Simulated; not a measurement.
Results of a calculation; reference values are marked as such.
Initial-state core-level shifts of neutral protactinium when its valence configuration changes from [Rn] 5f2 6d1 7s2. Code: a radial shooting solver on a logarithmic mesh with Libxc functionals. Model: scalar-relativistic Kohn-Sham, PBE, spin-polarised, spherical densities, finite nucleus; open shells are filled with parallel spins first (spin-orbit coupling, left out, can overturn this in heavy ions); Fermi nuclear charge, rms radius 5.6995 fm. Shifts are changes of the shell-averaged eigenvalues in eV (positive: less bound); the change of the density at the nucleus, which sets a Mossbauer isomer shift, is in e/bohr^3, on a base of 6.298e+06.

5f2 6d1 7s1 7p1: 1s -1.192; 3s -1.191; 3p -1.191; 5s -1.190; density at nucleus -116.7
5f3 7s2: 1s +3.352; 3s +3.785; 3p +3.785; 5s +3.726; density at nucleus -86.4
5f2 6d1 7s1.5 7p0.5: 1s -0.640; 3s -0.639; 3p -0.639; 5s -0.639; density at nucleus -55.1
5f3 6d1 7s1: 1s +3.758; 3s +4.158; 3p +4.157; 5s +4.114; density at nucleus -195.1
5f1 6d2 7s2: 1s -4.086; 3s -4.654; 3p -4.653; 5s -4.509; density at nucleus +105.5
5f1 6d2 7p2: 1s -6.531; 3s -7.090; 3p -7.088; 5s -6.946; density at nucleus -188.6
5f2 6d0.5 7s2 7p0.5: 1s -1.184; 3s -1.188; 3p -1.188; 5s -1.186; density at nucleus +20.9
5f2 7s2 7p1: 1s -2.376; 3s -2.386; 3p -2.386; 5s -2.381; density at nucleus +42.0
6d3 7p2: 1s -11.039; 3s -12.278; 3p -12.273; 5s -11.889; density at nucleus -101.7

Cost: 10 timed runs behind this took 0.41 to 0.65 s of wall time each (median 0.44 s), on one thread (processor not recorded).
